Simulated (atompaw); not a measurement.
## LDA (PW92) PAW (atompaw) dataset for gadolinium (Gd), scalar-relativistic all-electron reference.

* Element: Gd (Z = 64)
* Generator: atompaw 4.2.0.5
* Type: PAW
* Functional: LDA (PW92)
* Relativity: scalar-relativistic
* Frozen core: [Kr]
* Valence charge: 28
* Reference configuration: 4d10 4f7 5s2 5p6 5d1 6s1.5 6p0.5
* Partial waves: 5s (bound): rc 2.05 bohr; 6s (bound): rc 2.35 bohr; 5p (bound): rc 2.35 bohr; 6p (bound): rc 2.35 bohr; 4d (bound): rc 0.90 bohr; 5d (bound): rc 2.35 bohr; 4f (bound): rc 1.35 bohr; 4f channel at -0.2 Ry: rc 1.35 bohr
* Local potential: ultrasoft scheme with l = 4 at 0 Ry, radius 1.80 bohr
* Core correction: smooth core density matched at 1.80 bohr
* Augmentation charge: besselshape compensation charge, radius 1.85 bohr; PAW radius 2.35 bohr; waves and projectors: custom rrkj gramschmidtortho

All-electron outer shells of the reference configuration (LDA (PW92), scalar-relativistic, ld1.x):

| shell | level (eV) | outermost node (bohr) | outermost maximum (bohr) |
| --- | --- | --- | --- |
| 4s | -369.16 | 0.29 | 0.52 |
| 4p | -276.47 | 0.29 | 0.54 |
| 4d | -148.25 | 0.27 | 0.56 |
| 5s | -50.55 | 0.65 | 1.20 |
| 5p | -28.03 | 0.70 | 1.35 |
| 4f | -9.57 | – | 0.56 |
| 6s | -4.67 | 1.60 | 3.33 |
| 5d | -3.23 | 0.79 | 1.97 |
| 6p | -1.71 | 1.92 | 4.50 |

Results:

* Cutoffs needed: 230 Ry and over 300 Ry (the cutoffs (Ry, on a coarse ladder) from which the occupation-weighted sum of valence levels, in a spherical-Bessel basis at the reference potential, stays within 10 and 1 mRy of its value at 400 Ry)
* Ghost test: no extra level below or beside the all-electron valence levels (s, p, d, f tested) (spherical-Bessel basis up to 400 Ry, 20 bohr box)
* Lowest eigenvalue of the overlap operator: 0.02 (p channel)
* Overlap eigenvalues printed by atompaw (projector basis): 0.0774, 0.0786, 0.474, 0.827, 4.37, 8.33, 51.7, 3.91e+05
* Share of each valence orbital outside the PAW sphere: 5s 3 %, 6s 91 %, 5p 9 %, 6p 97 %, 4d 0 %, 5d 55 %, 4f 2 %

Generation and tests took about 17 s on one core of a shared server CPU.
